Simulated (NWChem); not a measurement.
```csv
,SMILES,formula,geometry optimised at
A,O=C=[N][AlH][F],CHAlFNO,PBE-D3(BJ)/def2-SVP
B,O1CCCCC1,C5H10O,PBE0/def2-SVP
C,[NH2][Mg][SeH],MgNH3Se,PBE0/def2-SVP
D,C(C[SeH])=O,C2H4OSe,PBE-D3(BJ)/def2-SVP
```

Problem. Rank by dipole moment, lowest first, as NWChem gives it at B3LYP/STO-3G. Flexible species stand in one conformer each, which need not be the lowest.

Solution. B (1.19 D), D (2.03 D), A (2.33 D), C (2.77 D)
